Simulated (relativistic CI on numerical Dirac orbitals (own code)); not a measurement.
**Energy levels of Mc47+**

Calculated at this level of theory: Dirac-Coulomb-Breit CI, separate exchange-only KLI orbitals for each configuration, a model potential for QED, unscaled Slater integrals (own radial code, finite nucleus).

CI space (outside the closed core [Kr] 4d10 4f14): 5s2 5p6, 5s2 5p5 5d, 5s2 5p5 5f, 5s 5p6 5d, 5s2 5p5 5g, 5s 5p6 5f, 5s2 5p5 6s, 5s 5p6 5g, 5p6 5d2, 5p5 5d3, 5p5 5d2 5f, 5p5 5d2 5g, 5p5 5d2 6s. Double excitations out of closed p, d and f shells are left out; levels of such configurations are missing from the list, as are those of other unlisted configurations, and high levels can miss mixing partners.

```
No.  Configuration  Term  J   E (eV)    %  Next component (%)  Lifetime (s)
  1        5s2 5p6    1S  0    0.000  100                                  
  2     5s2 5p5 5d   3P°  0  170.967  100                                  
  3     5s2 5p5 5d   3P°  1  176.570   65              33 3D°      3.11e-11
  4     5s2 5p5 5d   3F°  3  178.225   55              38 1F°      8.80e-03
  5     5s2 5p5 5d   3D°  2  179.462   54              19 3F°      6.97e-03
  6     5s2 5p5 5d   3F°  4  224.568  100                          1.75e-06
  7     5s2 5p5 5d   1D°  2  226.949   47              42 3P°      1.29e-06
  8     5s2 5p5 5d   3D°  3  231.858   70              28 1F°      1.23e-06
  9     5s2 5p5 5d   1P°  1  249.644   58              21 3P°      3.41e-13
 10     5s2 5p5 5f    3D  1  450.457   99      1 5s 5p6 5d 3D      5.41e-13
 11     5s2 5p5 5f    3D  2  455.759   62               37 3F      5.10e-13
 12     5s2 5p5 5f    3G  4  456.266   55               40 1G      4.71e-13
 13     5s2 5p5 5f    3F  3  458.868   52               23 3G      4.58e-13
 14     5s2 5p5 5f    3G  5  467.590  100                          6.61e-13
 15     5s2 5p5 5f    1F  3  470.364   46               40 3D      6.79e-13
 16     5s2 5p5 5f    3F  4  473.947   70               26 1G      6.47e-13
 17     5s2 5p5 5f    1D  2  477.202   64               19 3F      7.39e-13
 18     5s2 5p5 5d   3F°  2  489.897   74              21 1D°      2.43e-09
 19     5s2 5p5 5d   3D°  1  505.580   46              40 1P°      8.35e-14
 20     5s2 5p5 5d   3P°  2  540.686   46              36 3D°      2.25e-09
 21     5s2 5p5 5d   3F°  3  542.641   43              34 1F°      2.22e-09
 22     5s2 5p5 6s   3P°  2  562.591  100                          7.92e-10
 23     5s2 5p5 6s   1P°  1  565.280   66              34 3P°      1.32e-13
 24      5s 5p6 5d    3D  1  622.583   99     1 5s2 5p5 5f 3D      8.63e-14
 25      5s 5p6 5d    3D  2  625.269   67               32 1D      9.35e-14
 26      5s 5p6 5d    3D  3  671.067   99     1 5s2 5p5 5f 3F      9.64e-14
 27      5s 5p6 5d    1D  2  677.679   68               32 3D      9.56e-14
 28     5s2 5p5 5g   3F°  2  685.834  100                          8.76e-13
 29     5s2 5p5 5g   3F°  3  689.364   74              22 3G°      8.98e-13
 30     5s2 5p5 5g   3H°  5  689.769   55              42 1H°      8.28e-13
```

Energies count from the lowest computed level; ° marks odd parity; lifetimes are radiative, by E1, M1, E2, M2, E3 decay to levels of this space only; some are left blank where a channel outside the calculation adds to the decay or the decay crosses a small, uncertain gap.

The mean weight of the leading LS term, summed over parents, in these 30 levels is 71 %, and that of the leading jj configuration (from the same eigenvectors) 98 %, so jj coupling describes them better and the LS labels are nominal.

At this charge energies of transitions that change n are usually good to better than 1 %, and those within a shell (Δn = 0) to a few per cent.

LS names give the leading component of a level, which can be under half, so a name can repeat, a term be missing and a line seem to break the LS rules.

Cost: the calculation behind this took 2.2 s of wall time on one thread of Arm Neoverse N1. The host was shared, so the time is rough.
